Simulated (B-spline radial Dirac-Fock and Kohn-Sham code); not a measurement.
Core and valence levels of Th

System: the Th atom, [Rn] 6d1 7s2 7p1 (not the ground configuration); nuclear rms radius 5.7848 fm (A = 232).

Calculated with a radial B-spline solver, using Dirac-Fock ΔSCF + Breit + QED. No correlation. Energies are counted from the vacuum level.

All terms are in eV, carry their sign (relaxation lowers the binding energy) and add up to the binding energy; ⟨r⟩ is the mean radius of the orbital in the initial state.

```csv
subshell,−ε (Koopmans),relaxation,Breit,self-energy,vacuum polarisation,binding energy,⟨r⟩ (bohr)
K (1s),110438.1,-103.06,-444.45,-312.32,75.52,109653.8,0.014
L1 (2s),20643.9,-61.77,-54.38,-50.24,11.66,20489.2,0.058
L2 (2p1/2),19864.2,-67.47,-90.02,-3.81,1.24,19704.2,0.048
L3 (2p3/2),16427.1,-61.78,-48.89,-4.51,-0.36,16311.6,0.057
M1 (3s),5257.5,-34.86,-10.54,-11.76,2.71,5203.0,0.152
M2 (3p1/2),4904.4,-36.41,-17.92,-1.16,0.31,4849.3,0.143
M3 (3p3/2),4108.7,-33.29,-9.00,-1.16,-0.11,4065.2,0.161
M4 (3d3/2),3548.6,-36.93,-7.79,0.80,-0.13,3504.5,0.139
M5 (3d5/2),3386.6,-35.89,-5.07,0.39,-0.12,3345.9,0.144
N1 (4s),1368.5,-16.07,-2.29,-3.07,0.71,1347.8,0.331
N2 (4p1/2),1209.4,-16.21,-4.05,-0.22,0.07,1189.0,0.330
N3 (4p3/2),1001.7,-14.57,-1.69,-0.22,-0.04,985.2,0.365
N4 (4d3/2),746.2,-14.80,-1.17,0.26,-0.04,730.4,0.363
N5 (4d5/2),707.5,-14.31,-0.53,0.16,-0.04,692.7,0.374
N6 (4f5/2),370.9,-14.98,0.14,0.23,-0.03,356.3,0.367
N7 (4f7/2),361.2,-14.72,0.42,0.19,-0.03,347.0,0.372
O1 (5s),317.4,-6.60,-0.41,-0.70,0.17,309.9,0.702
O2 (5p1/2),254.3,-6.38,-0.76,0.00,0.01,247.2,0.733
O3 (5p3/2),206.9,-5.72,-0.22,-0.01,-0.02,200.9,0.808
O4 (5d3/2),110.9,-5.14,-0.06,0.09,-0.02,105.8,0.914
O5 (5d5/2),103.8,-4.95,0.05,0.07,-0.01,98.93,0.942
P1 (6s),58.83,-2.31,-0.06,-0.13,0.03,56.36,1.553
P2 (6p1/2),38.25,-2.17,-0.11,0.01,0.00,35.99,1.720
P3 (6p3/2),29.54,-1.82,-0.01,0.01,-0.01,27.71,1.930
"P4,5 (6d)",7.93,-0.89,0.02,0.02,0.00,7.07,2.955
Q1 (7s),7.20,-0.35,0.00,-0.02,0.00,6.83,4.077
"Q2,3 (7p)",3.77,-0.12,0.00,0.00,0.00,3.66,5.859
```

For the deepest level, K (1s), the Breit terms make up -0.405 % of the binding energy, QED -0.216 % and orbital relaxation -0.094 %.
